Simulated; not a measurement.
The numbers below are computed, except where a source is named.
Charge is removed step by step from the 6s1/2 level of neutral seaborgium, starting from [Rn] 5f14 6d4 7s2. Code: a radial shooting solver on a logarithmic mesh with Libxc functionals. Model: Dirac Kohn-Sham, LDA (Slater exchange, Perdew-Wang correlation), spin-unpolarised, spherical densities, point nucleus; open shells fill j = l - 1/2 first.

removed (e)  E - E(0) (eV)  eigenvalue (eV)  E minus straight line (eV)
0                    0.000          -89.684                       0.000
0.1                  9.028          -90.877                      -0.573
0.2                 18.176          -92.098                      -1.024
0.3                 27.448          -93.345                      -1.353
0.4                 36.846          -94.617                      -1.555
0.5                 46.372          -95.912                      -1.629
0.6                 56.029          -97.229                      -1.573
0.7                 65.819          -98.566                      -1.383
0.8                 75.743          -99.922                      -1.059
0.9                 85.804          -101.30                      -0.599
1                   96.003          -102.69                       0.000

Removing the whole electron costs 96.003 eV by Delta-SCF, against 89.684 eV from minus the eigenvalue at the starting occupation. Slater's transition state (half an electron removed) gives 95.912 eV. Integrating minus the eigenvalue over the occupation (Janak's theorem) gives 96.003 eV. The mean slope of the eigenvalue, de/dn, is 13.0 eV per electron.

Time and hardware: 11 timed runs behind this took 0.23 to 0.28 s of wall time each (median 0.24 s), on one thread (processor not recorded).
